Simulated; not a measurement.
Born–Oppenheimer molecular dynamics of C2H6SSi (10 atoms, charge 0, multiplicity 1). It starts at the highest image of a converged band. Of that band: Neighbouring images differ by up to 1.7 eV, so the band resolves the path poorly. A vibrational analysis at the climbing image gives one clearly imaginary mode, 743i cm⁻¹: a first-order saddle point.

The calculation used RKS PBE0/def2-SVP.

```yaml
ensemble: NVE (velocity Verlet)
time_step: 0.5 fs
steps_asked: 200
starting_velocities_drawn_for: 100 K
seed: 9188
```

First frame:

```xyz
10
Properties=species:S:1:pos:R:3
Si -0.907 1.158 0.355
C 0.197 0.096 -0.708
C 1.259 -0.694 -0.107
S -0.144 -1.881 -0.174
H -0.464 2.576 0.160
H -0.860 0.846 1.831
H -2.325 1.032 -0.098
H -0.305 -1.548 -1.502
H 2.105 -1.046 -0.716
H 1.527 -0.590 0.963
```

(1) What does the run give?

(2) What happens to the structure?

(3) How do temperature and energy run in time?

Results:

(1) All steps were run.

```
steps done                                               : 200
time covered                                             : 100 fs
mean temperature over the second half                    : 1428 K
spread of the potential energy over the second half      : 52.7 meV per atom
mean potential energy of the second half above the start : -137.5 meV per atom
```

The conserved energy stayed within 1.2 meV per atom of its start (net change 0.17 meV per atom), so the integration is sound. The system heated up, since it started high on the potential surface and ran downhill. A run of 0.1 ps of so small a system gives no equilibrium averages. The orbitals stay closed-shell, which can raise the energy where a bond breaks towards radicals; this wasn't checked here.

(2) The step under study would form S4–H8 and break C2–H8. These pairs go: S4–H8 1.38 → 2.25 Å, C2–H8 1.89 → 1.32 Å. In the last frame they stand as before the step (other bonds may differ from the relaxed reactants and products). These pairs come and go: their bonding changes 8 times, last at 68 of 100 fs, so the outcome isn't settled. It ends as one piece, C2H6SSi. Pairs count as bonded within 1.25 times the sum of covalent radii (0.12 Å more for H–H). This is one draw of velocities; another would differ in detail.

(3) 
| time (fs) | T (K) | potential energy less start (eV) | conserved less start (meV/atom) |
| --- | --- | --- | --- |
| 0.0 | 100 | 0.000 | 0.00 |
| 5.0 | 63 | 0.038 | 0.03 |
| 10.0 | 77 | 0.025 | 0.05 |
| 15.0 | 325 | -0.232 | 0.10 |
| 20.0 | 1529 | -1.478 | -0.11 |
| 25.0 | 1949 | -1.913 | -0.09 |
| 30.0 | 1305 | -1.246 | 0.02 |
| 35.0 | 1105 | -1.038 | 0.13 |
| 40.0 | 880 | -0.806 | 0.08 |
| 45.0 | 1976 | -1.941 | -0.18 |
| 50.0 | 2112 | -2.083 | -0.31 |
| 55.0 | 797 | -0.719 | 0.11 |
| 60.0 | 1363 | -1.307 | -0.09 |
| 65.0 | 1244 | -1.182 | 0.11 |
| 70.0 | 2357 | -2.344 | -0.95 |
| 75.0 | 1277 | -1.222 | -0.49 |
| 80.0 | 1071 | -1.004 | 0.03 |
| 85.0 | 2431 | -2.415 | -0.50 |
| 90.0 | 1595 | -1.547 | -0.01 |
| 95.0 | 659 | -0.570 | 0.75 |
| 100.0 | 869 | -0.794 | 0.17 |

Time of the run: 5.6 min on 2 threads of Intel(R) Xeon(R) Platinum 8375C CPU @ 2.90GHz (Ice Lake), on a shared host, peak memory 0.21 GiB.
